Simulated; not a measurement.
Cost and result up the ladder for nido-2,3-C2B4H8 (Et for H, site b on B) (C4H12B4) (20 atoms). Charge 0, multiplicity 1. Geometry: PBE-D4/def2-SVP.

Cartesian coordinates in Å:
```
C 1.341 -1.483 -1.527
B 0.092 -1.762 -0.678
B 0.938 0.864 -0.728
B -0.327 -0.165 0.036
B 1.339 -0.700 0.032
C 1.778 -0.122 -1.554
H 2.037 -2.280 -1.835
H -0.335 -2.826 -0.298
H 1.222 1.989 -0.396
C -1.326 0.189 1.223
C -1.747 1.663 1.297
H -0.824 -0.104 2.170
H -2.226 -0.461 1.163
H -2.420 1.861 2.156
H -0.869 2.332 1.403
H -2.285 1.981 0.379
H 2.074 -0.920 0.961
H 2.805 0.109 -1.883
H -0.909 -0.945 -0.949
H -0.358 0.780 -0.974
```

The program on 2 threads of AMD EPYC 7R13 on a shared host and a share (18 GiB) of an NVIDIA H100 80GB HBM3. Times are rough, and most runs start from the orbitals of an earlier one. ωB97X-V/def2-TZVP serves as the yardstick here, not as an exact answer. Differences are given only for rows in sets of like size (and for xTB, whose basis is part of the method), since another set adds its own error. Binding counts from free atoms at the same level (C triplet, B doublet, H doublet; other spins of the atoms weren't run), without zero-point energy or a counterpoise term.

B3LYP takes the VWN-RPA correlation. Correlated methods freeze 8 core orbitals. The rows differ in basis, and correlated rows in double-zeta sets carry the largest basis error.

Correlated methods converge slowly with the basis, most of all in double-zeta sets.

```json
{"level": "B3LYP-D4/6-31G", "functions": "96", "wall time": "11 s", "binding energy per atom (eV)": "4.12", "difference from ωB97X-V/def2-TZVP (eV)": "–"}
{"level": "MP2/def2-TZVP", "functions": "320", "wall time": "12 s", "binding energy per atom (eV)": "4.12", "difference from ωB97X-V/def2-TZVP (eV)": "-0.07"}
{"level": "HF/6-31G", "functions": "96", "wall time": "13 s", "binding energy per atom (eV)": "3.08", "difference from ωB97X-V/def2-TZVP (eV)": "–"}
{"level": "PBE-D4/def2-SVP", "functions": "172", "wall time": "13 s", "binding energy per atom (eV)": "4.34", "difference from ωB97X-V/def2-TZVP (eV)": "–"}
{"level": "HF/def2-TZVP", "functions": "320", "wall time": "14 s", "binding energy per atom (eV)": "3.20", "difference from ωB97X-V/def2-TZVP (eV)": "-0.99"}
{"level": "ωB97X-V/def2-TZVP", "functions": "320", "wall time": "15 s", "binding energy per atom (eV)": "4.19", "difference from ωB97X-V/def2-TZVP (eV)": "0.00"}
{"level": "PBE0-D4/def2-TZVP", "functions": "320", "wall time": "15 s", "binding energy per atom (eV)": "4.25", "difference from ωB97X-V/def2-TZVP (eV)": "0.06"}
{"level": "PBE-D4/def2-TZVP", "functions": "320", "wall time": "15 s", "binding energy per atom (eV)": "4.29", "difference from ωB97X-V/def2-TZVP (eV)": "0.10"}
{"level": "CCSD(T)/def2-SVP", "functions": "172", "wall time": "15 s", "binding energy per atom (eV)": "4.04", "difference from ωB97X-V/def2-TZVP (eV)": "–"}
{"level": "PBE0-D4/def2-SVP", "functions": "172", "wall time": "17 s", "binding energy per atom (eV)": "4.30", "difference from ωB97X-V/def2-TZVP (eV)": "–"}
{"level": "r2SCAN-D4/def2-TZVP", "functions": "320", "wall time": "17 s", "binding energy per atom (eV)": "4.23", "difference from ωB97X-V/def2-TZVP (eV)": "0.04"}
{"level": "LDA (SPW92)/def2-TZVP (with forces)", "functions": "320", "wall time": "18 s", "binding energy per atom (eV)": "4.77", "difference from ωB97X-V/def2-TZVP (eV)": "0.58"}
```
